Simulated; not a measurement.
Species: Yb3+. Configuration: [Xe] 4f12.5 5d0.5 (fractional occupations, a model configuration).

All-electron calculation, Dirac Kohn-Sham, revPBE, spin-unpolarised, spherical densities, finite nucleus; open shells fill j = l - 1/2 first; Fermi nuclear charge, rms radius 5.3108 fm. Program: a radial shooting solver on a logarithmic mesh with Libxc functionals.

Energy parts (eV):
total: -382939.65
kinetic: 425321.04
electron-nucleus: -948399.12
Hartree: 148130.04
exchange-correlation: -7991.61

Orbitals (lengths in bohr, moments of r in powers of bohr; r(max) is where P^2 peaks):
orbital	occ.	eigenvalue (eV)	<r>	r(max)	small-component weight
1s1/2	2	-61188.67	0.01966	0.01237	6.90e-02
2s1/2	2	-10392.51	0.08275	0.07077	1.55e-02
2p1/2	2	-9914.820	0.06873	0.05297	1.55e-02
2p3/2	4	-8867.963	0.07623	0.05939	1.42e-02
3s1/2	2	-2372.644	0.2163	0.1997	5.03e-03
3p1/2	2	-2161.679	0.2061	0.1875	4.97e-03
3p3/2	4	-1939.507	0.2201	0.2008	4.58e-03
3d3/2	4	-1580.278	0.1935	0.1581	4.47e-03
3d5/2	6	-1531.749	0.1979	0.1618	4.36e-03
4s1/2	2	-497.5522	0.4872	0.4554	1.63e-03
4p1/2	2	-412.0983	0.4949	0.4567	1.54e-03
4p3/2	4	-361.6283	0.5269	0.4849	1.40e-03
4d3/2	4	-220.9806	0.5511	0.4854	1.21e-03
4d5/2	6	-211.7528	0.5624	0.4945	1.17e-03
4f5/2	6	-40.2696	0.7101	0.4762	7.58e-04
4f7/2	6.5	-38.8372	0.7224	0.4813	7.41e-04
5s1/2	2	-87.6798	1.179	1.059	3.43e-04
5p1/2	2	-63.6227	1.308	1.146	2.77e-04
5p3/2	4	-56.7820	1.406	1.229	2.41e-04
5d3/2	0.5	-26.2669	1.990	1.613	1.18e-04
5d5/2	0	-25.6630	2.035	1.651	1.13e-04

The highest occupied level is 5d3/2 at -26.267 eV. The density falls to 0.001 e/bohr^3 at r = 3.21 bohr. Summed over all electrons, <r^2> = 33.46 bohr^2, which gives a Langevin (diamagnetic) susceptibility term of -26.5 x 10^-6 cm^3/mol.

The calculation behind this took 0.23 s (wall time) on one thread (processor not recorded).
